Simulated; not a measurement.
```yaml
crystal:
  periodic: [false, false, false]
  atoms:
    - {symbol: V, position_ang: [-0.000010, -0.000001, -0.000007]}
    - {symbol: H, position_ang: [0.066264, -0.011787, 1.140971]}
    - {symbol: H, position_ang: [0.940808, 0.005624, -0.321159]}
    - {symbol: H, position_ang: [-0.590031, 0.766373, -0.400519]}
    - {symbol: H, position_ang: [-0.584867, -0.761899, -0.359387]}
basis:
  gaussian: {orbitals: STO-3G, final_grid: {core_spheres: 5, valence_spheres: 4, degree: 11}}
magnetization: {spin_polarized: true, initial_magnetization: 1}
hamiltonian: {xc: {name: rPW86-PBE}}
output: {forces: true}
```

```sh
$ dft run in.yaml --threads 4 --pin off --events-out ev --progress --plain --max-ram 3916MiB
```

It prints (some lines left out):

```
Functional definition: rPW86-PBE
298 factors; integrals over basis functions are off by at most 1.0e-3 eV
mean field evaluation 1: about -25471.7976 eV, gradient 5.2e0 eV
mean field evaluation 2: about -25471.9483 eV, gradient 3.6e0 eV
mean field evaluation 4: about -25472.0626 eV, gradient 2.8e-1 eV
mean field evaluation 8: about -25472.0218 eV, gradient 4.0e-2 eV
mean field evaluation 16: about -25472.0218 eV, gradient 1.6e-4 eV
mean field evaluation 32: about -25471.9341 eV, gradient 1.0e0 eV
mean field -25472.02180411 eV, -936.0795357445 hartree, gradient 1.8e-5 eV, S^2 0.751400; 10 other end points of the search recorded, 0 dependent functions left out
reference -25472.02183628 eV, -936.0795369269 hartree; 14, 13 occupied and 8, 9 virtual orbitals, 298 factors
Total energy: -25472.02183628 eV, -936.0795369269 hartree
Atom 0 at    -0.000010    -0.000001    -0.000007 Å, force    -0.122366     2.467732    14.483933 eV/Å
Atom 1 at     0.066264    -0.011787     1.140971 Å, force     1.383264    -0.130299    20.649868 eV/Å
Atom 2 at     0.940808     0.005624    -0.321159 Å, force    35.525861     0.055211   -11.708762 eV/Å
Atom 3 at    -0.590031     0.766373    -0.400519 Å, force   -17.588502    21.570113   -11.602647 eV/Å
Atom 4 at    -0.584867    -0.761899    -0.359387 Å, force   -19.198257   -23.962757   -11.822392 eV/Å
Dipole moment:     0.048012     0.002553    -0.006638 e Å
```

In this input the geometry is squeezed to about two thirds of its size. Self-consistency was reached. The result belongs to that input, not to the species as meant.

The calculation behind this (5 atoms in its input) needed 0.65 s on 4 threads of Arm Neoverse V2. The host was shared, and the program was a development build.
